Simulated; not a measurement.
The numbers below are computed, except where a source is named.
All-electron atom: the radium ion Ra63+ in [Ar] 3d7 (the NIST ground configuration). Level of theory: Dirac Kohn-Sham, exchange-only PBE, spin-unpolarised, spherical densities, finite nucleus; open shells fill j = l - 1/2 first; Fermi nuclear charge, rms radius 5.7211 fm (a radial shooting solver on a logarithmic mesh with Libxc functionals).

Normalised radial functions P(r) = r R(r) (large component), r in bohr:

r,3s1/2,3d5/2
0.0007903,0.4358,0.0000
0.0009808,0.5043,0.0000
0.001217,0.5804,0.0001
0.001511,0.6635,0.0002
0.001875,0.7521,0.0003
0.002327,0.8435,0.0006
0.002888,0.9330,0.0011
0.003585,1.0135,0.0020
0.004449,1.0748,0.0037
0.005521,1.1032,0.0067
0.006853,1.0809,0.0122
0.008505,0.9871,0.0219
0.01056,0.8003,0.0389
0.0131,0.5030,0.0682
0.01626,0.0902,0.1176
0.02018,-0.4188,0.1987
0.02504,-0.9664,0.3273
0.03108,-1.4467,0.5229
0.03858,-1.7091,0.8047
0.04788,-1.5896,1.1828
0.0599,-0.9453,1.6622
0.07434,0.1382,2.1527
0.09226,1.4208,2.5658
0.1145,2.4785,2.7646
0.1421,2.9045,2.6335
0.1764,2.5687,2.1576
0.2189,1.7336,1.4690
0.2717,0.8708,0.7959
0.3372,0.3102,0.3249
0.4185,0.0730,0.0930
0.5194,0.0104,0.0171

3s1/2: eigenvalue -8608.9 eV, 2 radial nodes at r = 0.0169, 0.0726 bohr, <r> = 0.152 bohr, 90 % of the charge inside 0.224 bohr. 3d5/2: eigenvalue -6971.4 eV, 0 radial nodes, <r> = 0.140 bohr, 90 % of the charge inside 0.215 bohr.

Timing: the calculation behind this needed 0.06 s of wall time on one thread (processor not recorded).
